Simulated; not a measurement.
```yaml
crystal:
  periodic: [false, false, false]
  atoms:
    - {symbol: Ti, position_ang: [-0.140778, 0.210174, -0.300047]}
    - {symbol: O, position_ang: [1.528131, 0.543535, -0.801920]}
    - {symbol: C, position_ang: [2.922019, 0.499654, -0.831143]}
    - {symbol: O, position_ang: [-1.301997, 0.935662, -1.449847]}
    - {symbol: C, position_ang: [-1.476900, 1.683571, -2.616828]}
    - {symbol: O, position_ang: [-0.408751, -1.588130, -0.128189]}
    - {symbol: Si, position_ang: [-0.772402, -2.576415, 1.176146]}
    - {symbol: O, position_ang: [-0.894696, -1.627687, 2.555668]}
    - {symbol: Si, position_ang: [-0.796144, 0.023767, 2.843456]}
    - {symbol: O, position_ang: [-0.433148, 0.801168, 1.404132]}
    - {symbol: H, position_ang: [3.309653, 1.036318, -1.725850]}
    - {symbol: H, position_ang: [3.288599, -0.550892, -0.873709]}
    - {symbol: H, position_ang: [3.355288, 0.982208, 0.073910]}
    - {symbol: H, position_ang: [-2.046265, 2.616164, -2.402408]}
    - {symbol: H, position_ang: [-2.052619, 1.101636, -3.371623]}
    - {symbol: H, position_ang: [-0.501434, 1.971371, -3.073056]}
    - {symbol: H, position_ang: [0.328789, -3.575821, 1.377037]}
    - {symbol: H, position_ang: [-2.087201, -3.259358, 0.940668]}
    - {symbol: H, position_ang: [-2.118677, 0.505781, 3.362803]}
    - {symbol: H, position_ang: [0.298533, 0.267284, 3.840809]}
basis:
  gaussian: {orbitals: def2-SVPD}
hamiltonian: {xc: {name: HF}}
correlation: {method: mp2, frozen_orbitals: {Ti: 0}}
scf: {lower_state_search: off}
```

```sh
$ dft run in.yaml --threads 2 --pin off --events-out ev --progress --plain --max-ram 22528MiB --backend cuda --devices 0, --max-vram 18GiB
```

Output, abridged:

```
Functional definition: HF
Error: "frozen_orbitals" has no count for O
```

What is wrong with this run?

Frozen orbitals are typed for one element alone, and the program wants a count for each (the count typed has to fit that element's core, too). The input was rejected before any iteration.

Run time: the calculation behind this (20 atoms in its input) lasted 1 s of wall time on one NVIDIA H100 GPU, with 2 threads of AMD EPYC 7R13. The host and GPU were shared with other jobs. The program was a development build.
